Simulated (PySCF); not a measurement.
**Steps of a relaxation of [Gd(C6H6)2]3+**

[Gd(C6H6)2]3+ (singlet in the valence; each metal's 4f electrons, 7 of them, lie in its core potential, out of spins and levels). PySCF 2.14.0, RKS BP86, Gd lcecp-1-SVP with ECP53, C def2-SVP, H def2-SVP; non-relativistic Hamiltonian with scalar-relativistic core potentials where named; density fitting; no spin-orbit coupling. Origin of the start: displaced along the imaginary mode. Columns: position (Å) and force (eV/Å). Energies are counted from the last step; some of the 19 steps are shown. Forces carry noise of the integration grid, about 0.01 to 0.03 eV/Å.

Run from Python with OMP_NUM_THREADS=8. Where DIIS fails, smearing, a level shift and second-order steps follow.
It took 4.3 min on 8 threads of Arm Neoverse V1, with other jobs on the host, from the converged density of the start.

```xyz
25
step 0  E = 0.135 eV
Gd    0.0208    0.1148    0.0000     0.02    0.10    0.00
C     1.3538    0.2526    2.5140    -0.05   -0.12   -0.02
C     0.3474    1.2590    2.5851     0.02   -0.02   -0.02
C    -1.0273    0.8907    2.5318    -0.04   -0.14   -0.02
C    -1.3958   -0.4841    2.4075     0.05    0.11   -0.02
C    -0.3893   -1.4906    2.3363    -0.02    0.01   -0.03
C     0.9855   -1.1222    2.3896     0.04    0.13   -0.02
H     2.4202    0.5347    2.6076    -0.02   -0.03    0.00
H     0.6326    2.3220    2.7324    -0.03   -0.13   -0.01
H    -1.8091    1.6679    2.6390     0.01   -0.05    0.00
H    -2.4638   -0.7740    2.4207     0.02    0.02    0.00
H    -0.6761   -2.5619    2.2959     0.03    0.13    0.00
H     1.7662   -1.9074    2.3893    -0.01    0.05    0.00
C     1.3539   -0.4841   -2.4504    -0.09    0.04    0.02
C     0.3475   -1.4906   -2.3479     0.10    0.04    0.03
C    -1.0274   -1.1222   -2.3582    -0.06    0.11    0.03
C    -1.3958    0.2526   -2.4710     0.08   -0.05    0.02
C    -0.3893    1.2590   -2.5736    -0.09   -0.05    0.02
C     0.9854    0.8906   -2.5633     0.06   -0.12    0.02
H     2.4204   -0.7739   -2.4960     0.00    0.00    0.00
H     0.6328   -2.5619   -2.3161    -0.01    0.11    0.00
H    -1.8095   -1.9075   -2.3342     0.04    0.08    0.00
H    -2.4636    0.5347   -2.5323     0.00   -0.01    0.00
H    -0.6759    2.3220   -2.7122     0.01   -0.11    0.01
H     1.7658    1.6678   -2.6941    -0.04   -0.08    0.01
```

```xyz
25
step 6  E = 0.075 eV
Gd    0.0724    0.3956    0.0000     0.07    0.36    0.00
C     1.3553    0.2319    2.4834    -0.09   -0.18    0.01
C     0.3416    1.2209    2.6401     0.02    0.02    0.10
C    -1.0318    0.8643    2.5144    -0.04   -0.18    0.03
C    -1.3939   -0.4826    2.2066     0.06    0.09    0.07
C    -0.3795   -1.4670    2.0206    -0.05   -0.10    0.09
C     0.9932   -1.1139    2.1694     0.04    0.11    0.07
H     2.4169    0.5031    2.6417    -0.02   -0.03   -0.01
H     0.6191    2.2616    2.9063    -0.02   -0.09    0.02
H    -1.8146    1.6269    2.6940     0.00   -0.05    0.00
H    -2.4602   -0.7752    2.1597     0.02    0.03   -0.01
H    -0.6605   -2.5239    1.8290     0.03    0.15    0.03
H     1.7718   -1.8973    2.0938     0.00    0.05    0.00
C     1.3524   -0.4951   -2.3191    -0.14    0.01   -0.03
C     0.3462   -1.4718   -2.0534     0.13   -0.03   -0.09
C    -1.0295   -1.1041   -2.0842    -0.12    0.06   -0.09
C    -1.4049    0.2419   -2.3787     0.13   -0.12   -0.01
C    -0.3973    1.2237   -2.6141    -0.09   -0.04   -0.08
C     0.9776    0.8560   -2.5857     0.07   -0.12   -0.07
H     2.4174   -0.7914   -2.3575     0.00    0.00    0.01
H     0.6270   -2.5321   -1.8875     0.00    0.12   -0.02
H    -1.8070   -1.8814   -1.9414     0.04    0.09   -0.01
H    -2.4735    0.5154   -2.4615     0.00   -0.01    0.01
H    -0.6813    2.2666   -2.8623    -0.01   -0.09   -0.01
H     1.7523    1.6154   -2.8137    -0.02   -0.07   -0.01
```

```xyz
25
step 12  E = 0.006 eV
Gd    0.1198    0.6537    0.0001    -0.03   -0.15    0.00
C     1.3472    0.2084    2.4996    -0.03   -0.10   -0.02
C     0.3302    1.1720    2.7501     0.01    0.04    0.05
C    -1.0378    0.8324    2.5560    -0.04   -0.08    0.00
C    -1.3915   -0.4732    2.1069     0.04    0.08    0.01
C    -0.3743   -1.4372    1.8568    -0.02   -0.02   -0.03
C     0.9947   -1.0974    2.0500     0.02    0.10    0.00
H     2.4064    0.4586    2.6991     0.00    0.00    0.00
H     0.6000    2.1697    3.1461     0.00   -0.01    0.00
H    -1.8288    1.5669    2.7996     0.00    0.00    0.00
H    -2.4566   -0.7529    2.0087     0.00    0.00    0.00
H    -0.6511   -2.4705    1.5750     0.01    0.05    0.00
H     1.7800   -1.8628    1.9099     0.00    0.01   -0.01
C     1.3504   -0.4977   -2.2641    -0.06    0.00    0.01
C     0.3518   -1.4436   -1.8968     0.05    0.03    0.01
C    -1.0244   -1.0779   -1.9356    -0.03    0.08    0.00
C    -1.4024    0.2335   -2.3433     0.05   -0.07    0.02
C    -0.4027    1.1796   -2.7092    -0.04    0.02   -0.04
C     0.9713    0.8142   -2.6701     0.04   -0.03   -0.03
H     2.4155   -0.7949   -2.2840     0.00    0.00    0.00
H     0.6404   -2.4807   -1.6442     0.00    0.03    0.01
H    -1.8024   -1.8308   -1.7119     0.01    0.02    0.01
H    -2.4725    0.5018   -2.4232     0.00    0.00    0.00
H    -0.6970    2.1827   -3.0725     0.00   -0.01    0.00
H     1.7431    1.5338   -3.0031     0.00    0.00    0.00
```

Question: Where does the relaxation end?

Answer: It converges at step 18 in C1:
```xyz
25
step 18  E = 0
Gd    0.1208    0.6616    0.0002
C     1.3427    0.2011    2.5063
C     0.3261    1.1581    2.7849
C    -1.0413    0.8233    2.5762
C    -1.3926   -0.4666    2.0876
C    -0.3760   -1.4239    1.8119
C     0.9925   -1.0883    2.0170
H     2.4019    0.4453    2.7130
H     0.5958    2.1439    3.2085
H    -1.8338    1.5503    2.8364
H    -2.4577   -0.7421    1.9773
H    -0.6524   -2.4462    1.4972
H     1.7796   -1.8471    1.8538
C     1.3520   -0.4960   -2.2571
C     0.3581   -1.4301   -1.8544
C    -1.0188   -1.0654   -1.8935
C    -1.3985    0.2313   -2.3374
C    -0.4033    1.1665   -2.7408
C     0.9715    0.8026   -2.7006
H     2.4171   -0.7937   -2.2745
H     0.6510   -2.4570   -1.5709
H    -1.7960   -1.8086   -1.6387
H    -2.4692    0.4981   -2.4153
H    -0.7019    2.1585   -3.1295
H     1.7417    1.5122   -3.0577
```

Question: How did the contacts change?

Answer: 
```json
{"contact": "Gd1–C3 (C6H6)", "start (Å)": "2.846", "end (Å)": "2.836"}
{"contact": "Gd1–C18 (C6H6)", "start (Å)": "2.846", "end (Å)": "2.836"}
{"contact": "Gd1–C6 (C6H6)", "start (Å)": "2.864", "end (Å)": "2.807"}
{"contact": "Gd1–C16 (C6H6)", "start (Å)": "2.862", "end (Å)": "2.805"}
```


No frequency check is given that shows the relaxed geometry to be a minimum, and it was reached by following one of several unstable modes of a saddle point. An lcecp potential fixes the number of 4f electrons, so in runs with it no electron can move into or out of that shell.
